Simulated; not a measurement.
Valence configurations of Hs II (all share [Rn]). Calculated with a radial shooting solver on a logarithmic mesh with Libxc functionals: scalar-relativistic Kohn-Sham, PBEsol, spin-polarised, spherical densities, finite nucleus; open shells are filled with parallel spins first (spin-orbit coupling, left out, can overturn this in heavy ions); Fermi nuclear charge, rms radius 5.97 fm (estimated from 0.836 A^(1/3) + 0.57 fm). Order these by energy: 5f12 6d5 7s2 7p2; 5f14 6d5 7s1.5 7p0.5; 5f14 6d5 7s1 7p1; 5f14 6d4.5 7s2 7p0.5; 5f13 6d6 7s2; 5f14 6d6.5 7p0.5; 5f14 6d6 7s1; 5f14 6d5 7s2; 5f13.5 6d5.5 7s2; 5f14 6d4 7s2 7p1.

Answer. From the lowest, in eV above it: 5f14 6d5 7s2 0.000; 5f14 6d6 7s1 1.914; 5f14 6d5 7s1.5 7p0.5 3.184; 5f14 6d4.5 7s2 7p0.5 4.021; 5f14 6d5 7s1 7p1 6.105; 5f14 6d4 7s2 7p1 8.379; 5f14 6d6.5 7p0.5 8.426; 5f13.5 6d5.5 7s2 20.581; 5f13 6d6 7s2 42.225; 5f12 6d5 7s2 7p2 106.00. NIST lists [Rn] 5f14 6d5 7s2 as the ground configuration; this level of theory agrees among the configurations tried. The energies are those of spherical high-spin densities, not of single terms.

Cost: 10 timed runs behind this took 0.46 to 0.49 s of wall time each (median 0.47 s), on one thread (processor not recorded).
